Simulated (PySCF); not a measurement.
Isomers of C7H11FO, from PBE0-D3(BJ)/def2-SVP geometry optimisation, gas phase (PySCF). One conformer each, no zero-point energy, no frequencies.

Question: Which isomer lies lowest at this level?
A. `[CH3:1][C:2](=[O:3])[C@H:4]([CH3:5])/[C:6]([CH3:7])=[CH:8]\[F:9]` with C1–C2–C4–C5 -147°, C2–C4–C6–C7 79°: A = 1880, B = 1359, C = 1058 MHz, dipole 1.62 D
B. `[CH:1]#[C:2][CH2:3][C@@:4]([CH3:5])([CH2:6][F:7])[O:8][CH3:9]` with C2–C3–C4–C5 -59°, C3–C4–C6–F7 48°, C3–C4–O8–C9 -67°: A = 2254, B = 1217, C = 1065 MHz, dipole 0.62 D
C. `[OH:1][CH2:2][C@@H:3]1[C@H:4]2[CH2:5][C@H:6]([CH2:7]2)[C@H:8]1[F:9]` with H–O1–C2–C3 53°, O1–C2–C3–C4 168°: A = 2511, B = 1468, C = 1130 MHz, dipole 1.97 D
D. `[O:1]=[C:2]([F:3])[CH:4]1[CH2:5][CH2:6][CH2:7][CH2:8][CH2:9]1` with O1–C2–C4–C5 135°, C2–C4–C5–C6 -72°, C4–C5–C6–C7 -56°, C5–C6–C7–C8 56°, C6–C7–C8–C9 -55°: A = 2533, B = 1368, C = 1128 MHz, dipole 2.82 D

Answer: D. That is `O=C(F)C1CCCCC1`, 36.9 kcal/mol below the next.

```json
{"SMILES": "O=C(F)C1CCCCC1", "mapped SMILES": "[O:1]=[C:2]([F:3])[CH:4]1[CH2:5][CH2:6][CH2:7][CH2:8][CH2:9]1", "E (Eh)": "-447.65540", "relative (kcal/mol)": "0.0", "relative (kJ/mol)": "0.0", "dipole (D)": "2.82"}
{"SMILES": "CC(=O)[C@H](C)/C(C)=C\\F", "mapped SMILES": "[CH3:1][C:2](=[O:3])[C@H:4]([CH3:5])/[C:6]([CH3:7])=[CH:8]\\[F:9]", "E (Eh)": "-447.59653", "relative (kcal/mol)": "36.9", "relative (kJ/mol)": "154.6", "dipole (D)": "1.62"}
{"SMILES": "OC[C@@H]1[C@H]2C[C@H](C2)[C@H]1F", "mapped SMILES": "[OH:1][CH2:2][C@@H:3]1[C@H:4]2[CH2:5][C@H:6]([CH2:7]2)[C@H:8]1[F:9]", "E (Eh)": "-447.58135", "relative (kcal/mol)": "46.5", "relative (kJ/mol)": "194.4", "dipole (D)": "1.97"}
{"SMILES": "C#CC[C@@](C)(CF)OC", "mapped SMILES": "[CH:1]#[C:2][CH2:3][C@@:4]([CH3:5])([CH2:6][F:7])[O:8][CH3:9]", "E (Eh)": "-447.52026", "relative (kcal/mol)": "84.8", "relative (kJ/mol)": "354.8", "dipole (D)": "0.62"}
```

As drawn, the lowest has a C=O bond, which the highest lacks; the highest has a C≡C bond, which the lowest lacks.

Cost: 4 timed runs behind this (PBE0-D3(BJ)/def2-SVP geometry optimisation; inputs of 20 atoms) took 89 s to 3.2 min of wall time each, on one thread of Intel Xeon 6975P-C (where recorded). Some hosts were shared, so the times are rough.
